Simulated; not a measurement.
Other settings, tried on CH26Sn15, a nanocrystal cut from the lattice of tin (1 of the caps CH3).

```yaml
crystal:
  periodic: [false, false, false]
  atoms:
    - {symbol: Sn, position_ang: [-4.819179, 1.979264, 0.013772]}
    - {symbol: Sn, position_ang: [1.765168, -4.572114, -0.012063]}
    - {symbol: Sn, position_ang: [-1.494405, -1.302616, 0.000411]}
    - {symbol: Sn, position_ang: [-1.533026, 1.990585, 3.222802]}
    - {symbol: Sn, position_ang: [1.766506, -1.294260, 3.224794]}
    - {symbol: Sn, position_ang: [1.762304, 1.997121, 0.022565]}
    - {symbol: Sn, position_ang: [-1.541890, 5.273762, 0.012567]}
    - {symbol: Sn, position_ang: [5.060178, -1.296321, 0.039742]}
    - {symbol: Sn, position_ang: [-3.292982, 0.210086, -1.553963]}
    - {symbol: Sn, position_ang: [-3.171800, 3.618717, 1.604159]}
    - {symbol: Sn, position_ang: [0.023960, -3.045601, -1.612897]}
    - {symbol: Sn, position_ang: [3.390585, -2.936726, 1.605833]}
    - {symbol: Sn, position_ang: [0.241308, 3.766054, -1.557424]}
    - {symbol: Sn, position_ang: [3.575373, 0.503514, -1.533819]}
    - {symbol: Sn, position_ang: [0.119689, 0.350048, 1.621859]}
    - {symbol: C, position_ang: [-1.296785, -4.307941, -2.814239]}
    - {symbol: H, position_ang: [-5.856444, 2.951487, -0.986596]}
    - {symbol: H, position_ang: [-5.847829, 1.042455, 1.053894]}
    - {symbol: H, position_ang: [2.759387, -5.616558, -0.985328]}
    - {symbol: H, position_ang: [0.821391, -5.605107, 1.019316]}
    - {symbol: H, position_ang: [-2.459225, -2.265631, 1.089306]}
    - {symbol: H, position_ang: [-2.514898, 0.994178, 4.255868]}
    - {symbol: H, position_ang: [-0.547106, 2.977735, 4.260940]}
    - {symbol: H, position_ang: [0.773809, -2.269738, 4.267535]}
    - {symbol: H, position_ang: [2.756620, -0.301287, 4.253319]}
    - {symbol: H, position_ang: [2.703514, 2.970303, 1.121781]}
    - {symbol: H, position_ang: [-2.520523, 6.302824, -0.989853]}
    - {symbol: H, position_ang: [-0.613528, 6.310703, 1.051946]}
    - {symbol: H, position_ang: [6.097178, -2.265277, -0.964163]}
    - {symbol: H, position_ang: [6.091097, -0.375026, 1.091572]}
    - {symbol: H, position_ang: [-4.343995, -0.859128, -2.437979]}
    - {symbol: H, position_ang: [-2.396692, 1.114134, -2.734028]}
    - {symbol: H, position_ang: [-4.179663, 4.622734, 2.613894]}
    - {symbol: H, position_ang: [-1.975758, -3.663304, -3.405541]}
    - {symbol: H, position_ang: [-0.688323, -4.930854, -3.498757]}
    - {symbol: H, position_ang: [-1.893633, -4.962309, -2.151033]}
    - {symbol: H, position_ang: [0.973898, -2.071754, -2.697765]}
    - {symbol: H, position_ang: [4.391004, -3.944726, 2.619145]}
    - {symbol: H, position_ang: [-0.649773, 2.850616, -2.731488]}
    - {symbol: H, position_ang: [1.301740, 4.824600, -2.439497]}
    - {symbol: H, position_ang: [2.690032, -0.371163, -2.742490]}
    - {symbol: H, position_ang: [4.647117, 1.587223, -2.371101]}
basis:
  gaussian: {orbitals: def2-SVP, fitting: {mean_field: def2-universal-jkfit}}
hamiltonian: {xc: {name: B97M-V}}
scf: {omitted_lower_state_checks: [starts]}
```

```sh
$ dft run in.yaml --threads 2 --pin off --events-out ev --progress --plain --max-ram 20480MiB --backend cuda --devices 0, --max-vram 18GiB
```

Shortened log:

```
Functional definition: B97M-V
3813 factors; integrals over basis functions are off by at most 3.4e-1 eV
mean field evaluation 1: about -88927.4023 eV, gradient 5.5e1 eV
mean field evaluation 2: about -88909.0946 eV, gradient 8.7e1 eV
mean field evaluation 4: about -88936.6718 eV, gradient 1.1e1 eV
mean field evaluation 8: about -88937.1271 eV, gradient 2.8e-1 eV
mean field evaluation 16: about -88937.1275 eV, gradient 1.8e-4 eV
mean field -88937.12745200 eV, -3268.3791501107 hartree, gradient 2.2e-5 eV, S^2 0.000000; 0 other end points of the search recorded, 0 dependent functions left out
reference -88937.12762441 eV, -3268.3791564469 hartree; 181, 181 occupied and 353, 353 virtual orbitals, 3813 factors
Total energy: -88937.12762441 eV, -3268.3791564469 hartree
Checks for a lower state left out: starts
```

Hardware: 2 threads of AMD EPYC 7R13 on a shared host and a share (18 GiB) of an NVIDIA H100 80GB HBM3. Wall time 13 s, peak host memory 1.5 GiB.

In the def2 sets Sn takes a core potential; there is no spin–orbit coupling.
